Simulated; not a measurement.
Consider the ligand exchange at the Sn–S bond: `C[S][Sn][Cl]` + H₂S → `[SH][Sn][Cl]` + CH₃SH.

Program: an electronic-structure code. Geometries: PBE0-D4/def2-TZVP. ΔE: electronic, gas phase. CCSD(T)/CBS adds triple-zeta CCSD(T) − MP2 to the extrapolated MP2 energy (def2 sets, frozen cores). This one scheme is used for every species. Functionals use def2-TZVPP. B3LYP here is the variant with VWN-RPA as its local correlation; programs differ in this. def2 core potentials past Kr. For Sn outer-core shells are correlated without core-valence functions, which leaves a few kJ/mol of doubt a bond. One conformer a species, not always the lowest.

Question: Is it downhill or uphill in electronic energy at CCSD(T)/CBS, and by how much? (Best estimate.)

Answer: Computed: Nearly level: ΔE = +0.4 kcal/mol.

Question: What do these levels give: B97M-V, B3LYP-D4, r2SCANh-D4, r2SCAN0-D4, ωB97M-V, PBE, BLYP, PBE0, LC-ωPBE, CCSD/def2-SVP, HF/def2-QZVPP, MP2/def2-QZVPP? (An estimate is asked.)

Answer: the program gave: B97M-V -0.2, B3LYP-D4 0.4, r2SCANh-D4 0.0, r2SCAN0-D4 -0.2, ωB97M-V -0.5, PBE -0.2, BLYP -0.6, PBE0 -0.7, LC-ωPBE -1.4, CCSD/def2-SVP 0.1, HF/def2-QZVPP -2.5, MP2/def2-QZVPP 0.6 kcal/mol.

Largest T1 diagnostic among the species: 0.015.

In def2-TZVPP, CCSD(T) changes the Hartree–Fock value by +2.6 kcal/mol (the triples alone add +0.6 kcal/mol) and MP2 changes it by +2.9 kcal/mol. Leaving LDA and LC-ωPBE aside and taking each functional with its dispersion term where it has one, the values, not all of them listed here, spread over 1.6 kcal/mol, from ωB97X-V to BLYP-D4. LDA lies +1.3 kcal/mol from PBE without D4. The D4 term adds +1.3 kcal/mol with B3LYP and +0.8 kcal/mol with PBE0; it sums over pairs of atoms, weighted by their polarisabilities, and B3LYP, whose exchange is more repulsive, gets the larger term.

Wall-clock times of runs on species here (3 to 7 atoms): CCSD(T)/def2-SVP single point (4 runs), 0.15 to 10 s each on 2 to 4 threads; r2SCAN0-D4/def2-TZVPP single point (4 runs), 0.55 to 12 s each on 2 to 4 threads; B97M-V/def2-TZVPP single point (4 runs), 0.55 to 15 s each on 2 to 4 threads; CCSD(T)/def2-QZVPP single point (3 runs), 8 to 14 s each on 2 to 4 threads, plus one NVIDIA H100 GPU for one of the runs. The processor was Intel Xeon 6975P-C (where recorded). Some hosts and some GPUs were shared with other jobs. The program was a development build.
